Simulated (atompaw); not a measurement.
## Plane-wave convergence, PAW (atompaw) potential for calcium

- Element: Ca
- Generator: atompaw 4.2.0.5
- Type: PAW
- Functional: PBE
- Relativity: scalar-relativistic
- Frozen core: [Ne]
- Valence charge: 10
- Reference configuration: 3s2 3p6 3d0 4s1.75 4p0 (charge +0.25)
- Partial waves: 3s (bound): rc 1.90 bohr; 4s (bound): rc 2.70 bohr; 3p (bound): rc 1.70 bohr; 4p (bound, empty): rc 2.25 bohr; 3d (bound, empty): rc 2.70 bohr; 3d channel at 0.15 Ry: rc 2.70 bohr
- Local potential: ultrasoft scheme with l = 3 at 0 Ry, radius 2.30 bohr
- Core correction: smooth core density matched at 2.60 bohr
- Augmentation charge: sinc compensation charge, radius 2.50 bohr; PAW radius 2.70 bohr; waves and projectors: custom polynom gramschmidtortho

The pseudo-atom Hamiltonian at the reference potential is diagonalised in spherical Bessel functions j_l(qr) that vanish at 20 bohr, with q² up to the cutoff. All-electron valence levels (Ry): 3s -3.5776, 4s -0.3674, 3p -2.1746, 4p -0.1809, 3d -0.2508.

**Question.** How do the lowest levels (Ry) of each channel move with the cutoff, and are there ghosts?

**Answer.**

```csv
cutoff (Ry),s #1,s #2,p #1,p #2,p #3,d #1,f #1,f #2,Σ f·Δε (mRy)
8,-3.5218,-0.3673,-0.7869,-0.1472,0.0068,-0.2248,0.0578,0.1633,8438.3
10,-3.5626,-0.3674,-1.5373,-0.1760,0.0001,-0.2462,0.0578,0.1632,3853.7
12,-3.5744,-0.3674,-1.9243,-0.1801,-0.0008,-0.2501,0.0578,0.1632,1508.1
18,-3.5771,-0.3674,-2.1578,-0.1808,-0.0009,-0.2505,0.0578,0.1632,101.8
21,-3.5772,-0.3674,-2.1700,-0.1808,-0.0010,-0.2507,0.0578,0.1632,28.4
25,-3.5774,-0.3674,-2.1737,-0.1809,-0.0010,-0.2508,0.0578,0.1632,5.9
30,-3.5775,-0.3674,-2.1738,-0.1809,-0.0010,-0.2508,0.0578,0.1632,4.9
35,-3.5776,-0.3674,-2.1741,-0.1809,-0.0010,-0.2508,0.0578,0.1632,3.3
45,-3.5776,-0.3674,-2.1745,-0.1809,-0.0010,-0.2508,0.0578,0.1632,0.5
50,-3.5776,-0.3674,-2.1746,-0.1809,-0.0010,-0.2508,0.0578,0.1632,0.2
55,-3.5776,-0.3674,-2.1746,-0.1809,-0.0010,-0.2508,0.0578,0.1632,0.2
400,-3.5776,-0.3674,-2.1746,-0.1809,-0.0010,-0.2508,0.0578,0.1632,0.0
```

Result: no extra level below or beside the all-electron valence levels (s, p, d, f tested); 10 mRy is reached at 25 Ry and 1 mRy at 45 Ry.

Run time: the atompaw run behind this needed 2.9 s on one thread (processor not recorded).
